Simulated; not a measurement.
All-electron atom: Ac II in [Rn] 7s2. Calculated with a radial shooting solver on a logarithmic mesh with Libxc functionals: scalar-relativistic Kohn-Sham, PBE, spin-polarised, spherical densities, finite nucleus; Fermi nuclear charge, rms radius 5.6697 fm.

Normalised radial functions P(r) = r R(r), r in bohr:

r	5d	6s
0.0009116	0.0000	0.0541
0.001245	0.0000	0.0662
0.001715	0.0001	0.0801
0.002362	0.0002	0.0948
0.003227	0.0005	0.1083
0.004444	0.0011	0.1183
0.00612	0.0025	0.1198
0.00836	0.0056	0.1065
0.01151	0.0126	0.0704
0.01586	0.0277	0.0070
0.02166	0.0572	-0.0757
0.02983	0.1132	-0.1558
0.04108	0.2057	-0.1794
0.05612	0.3263	-0.0948
0.07728	0.4342	0.0961
0.1064	0.4157	0.2510
0.1454	0.1583	0.1604
0.2002	-0.3118	-0.1797
0.2757	-0.6404	-0.3546
0.3767	-0.4053	-0.0113
0.5188	0.3717	0.4824
0.7144	1.0677	0.3411
0.9839	1.1247	-0.4178
1.344	0.6969	-0.9341
1.851	0.2592	-0.7976
2.549	0.0542	-0.3615
3.482	0.0059	-0.0912
4.796	0.0002	-0.0107
6.604	0.0000	-0.0005
9.023	0.0000	0.0000
12.43	0.0000	0.0000

5d: eigenvalue -87.303 eV, 2 radial nodes at r = 0.163, 0.452 bohr, <r> = 0.961 bohr, 90 % of the charge inside 1.40 bohr. 6s: eigenvalue -47.612 eV, 5 radial nodes at r = 0.0163, 0.0666, 0.171, 0.379, 0.836 bohr, <r> = 1.60 bohr, 90 % of the charge inside 2.27 bohr.

Cost: the calculation behind this took 0.36 s on one thread (processor not recorded).
